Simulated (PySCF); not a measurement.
## Ionisation energy of Pa⁷⁴⁺ by level of theory

Pa⁷⁴⁺ [Ne] 3s2 3p5 [3p1/2^2 3p3/2^3, M_J = 3/2] → Pa⁷⁵⁺ [Ne] 3s2 3p4 [3p1/2^2 3p3/2^2, M_J = 2], as a difference of total energies. All numbers are calculated (PySCF 2.14, the two-component X2C-1e Hamiltonian, in an uncontracted even-tempered set (17 s from 28 bohr⁻², ratio 2.4; 15 p from 37 bohr⁻², ratio 2.4; 4 d from 130 bohr⁻², ratio 2.6; 4 f from 190 bohr⁻², ratio 2.6)). Correlated levels: 1s2 frozen; the 50 highest virtual spinors dropped. "Screened" scales the spin-orbit matrix elements by Boettger's factors to mimic the two-electron term; Breit and QED terms are absent.

```tsv
method	ionisation energy (eV)
GHF (spin-free)	9887.4
GMP2 (spin-free)	9888.7
GHF (screened spin-orbit)	9626.8
GMP2 (screened spin-orbit)	9628.1
```

Breit and QED terms and the two-electron picture change are absent.

The spin-free rows relax to the high-spin LS determinant and lack the spin-orbit shift.

The labels give the starting determinants; with spin-orbit coupling the two ends relaxed to ⟨J²⟩ = 3.75, ⟨L²⟩ = 2.12, ⟨S²⟩ = 0.87 and ⟨J²⟩ = 6.00, ⟨L²⟩ = 3.39, ⟨S²⟩ = 1.45.

For comparison: 9620 ± 90 eV (theoretical estimate listed by NIST; NIST Atomic Spectra Database, ionization energies).
